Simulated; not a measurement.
Saddle point of CH6AlFSe, closed shell (CH₄AlF ([CH3][AlH][F]) + H₂Se → CH₄AlFSe ([CH3][Al]([F])[SeH]) + H₂; bonds formed: H2–H5; dative contacts that become bonds: Al1–Se6; bonds broken: Al1–H2, H5–Se6), PBE0-D4/def2-TZVP structure:

```csv
atom,x (Å),y (Å),z (Å)
Al1,0.0658,0.1006,0.5612
H2,-1.1049,1.3059,0.6069
C3,1.4789,0.3405,-0.7408
F4,0.2803,-0.5326,2.0776
H5,-1.7610,0.3824,0.0871
Se6,-1.9165,-1.1896,-0.4652
H7,1.0856,0.7200,-1.6878
H8,1.9880,-0.6058,-0.9425
H9,2.2280,1.0527,-0.3837
H10,-2.3444,-1.5740,0.8873
```

Energies are electronic, without zero-point energy. Barriers and step energies count from the start structure reached by relaxing down the imaginary mode; all methods use the PBE0-D4 structures, on which another method's saddle can fall below an end. Computed with an electronic-structure code (basis: def2-TZVPP, with def2-QZVPP for the basis limit); correlated methods freeze the cores. Filled d shells of the heavier atoms are correlated. The def2 sets are not built for correlating such inner shells, so the correlated values are less sure here. B3LYP uses VWN-RPA correlation. Extrapolation: Hartree–Fock as exp(−7.88 √X), correlation as X^−2.97.

```
      method  barrier (kcal/mol)  step energy (kcal/mol)
       SPW92                   ?                  -13.12
      PBE-D4                   ?                  -14.90
     BLYP-D4                9.80                  -14.72
   r2SCAN-D4                7.89                  -15.66
      B97M-V               11.63                  -11.42
     PBE0-D4                9.72                  -14.74
    B3LYP-D4               11.90                  -14.54
  r2SCAN0-D4               10.32                  -15.52
    BHLYP-D4               15.65                  -14.25
CAM-B3LYP-D4               13.95                  -13.62
     wB97X-V               14.77                  -13.88
     wB97M-V               14.13                  -14.84
      B2PLYP               13.03                  -15.21
    PBE-QIDH               12.39                  -15.29
  RPA on PBE               15.13                  -12.76
          HF               23.75                  -14.13
         MP2                   ?                  -16.42
        CCSD               16.23                  -14.00
     CCSD(T)               14.49                  -14.47
```

Task: Fill in the withheld barriers. (To be estimated.)

Result: The calculation gives: SPW92 3.25; PBE-D4 6.80; MP2 13.22 kcal/mol. Each is the energy of the saddle less that of the start structure, by the same method.

For comparison, the barrier by CCSD(T) at an estimated basis limit (MP2 extrapolated from triple and quadruple zeta, plus CCSD(T) − MP2 in triple zeta) is 13.52 kcal/mol.

T1 diagnostic: at most 0.011.

Exchanges of this kind with a chalcogen hydride build sulfide and selenide films.

Labels in which every atom is bracketed show which atoms are joined, not bond orders.

For scale, one of the runs: CCSD(T)/def2-TZVPP, 236 basis functions, launched by `dft run in.yaml --threads 8 --pin off --events-out ev --progress --plain --max-ram 19148MiB`. Time: 24 s of wall clock on 8 CPU threads of an Intel Xeon 6975P-C; the host was shared. Peak host memory: 4.7 GiB.
